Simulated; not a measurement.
Reactions of C5H8, SMILES `CC=C1CC1`.

Isolated molecules relaxed with PBE0-D4/def2-TZVP; ΔE leaves out vibrations. CCSD(T)/CBS is the MP2 limit (def2-TZVPP, def2-QZVPP) plus CCSD(T) − MP2 in def2-TZVPP, frozen cores. This one scheme is used for every species. DFT in def2-TZVPP. B3LYP here is the variant with VWN-RPA as its local correlation; programs differ in this. Triplets are unrestricted, without spin–orbit coupling. For Br outer-core shells are correlated without core-valence functions, which leaves a few kJ/mol of doubt a bond. Scalar relativity is left out up to krypton. Each species was taken in one conformer, which may not be the lowest.

```
                                         reaction  B3LYP-D4 (eV)  CCSD/CBS(def2) (eV)
`CC=C1CC1` + `COB(O)Br` → `COB(Br)OC` + `C=C1CC1`           0.60                 0.64
                `CC=C1CC1` → `C1C[C@H]2C[C@@H]12`           0.11                -0.11
                            `CC=C1CC1` → `CC#CCC`          -0.32                -0.38
       `CC=C1CC1` → `C=C1CC1` + `[CH2]` (triplet)           4.55                 4.50
```

(1) Give the CCSD(T)/CBS values in the same order. (Estimate.)

Largest T1 diagnostic: 0.011, for `[CH2]` (triplet).

Answers

(1) The program gave: 0.65, -0.11, -0.36, 4.62 eV.

Wall-clock times of runs on species here: PBE0-D4/def2-TZVP vibrational analysis (6 runs), 1.9 s to 2.7 min each. They ran on 2 to 4 threads of various AMD EPYC, Arm Neoverse and Intel Xeon processors (where recorded), plus one NVIDIA H100 GPU for one of the runs. Some shared hosts and GPUs; development build.
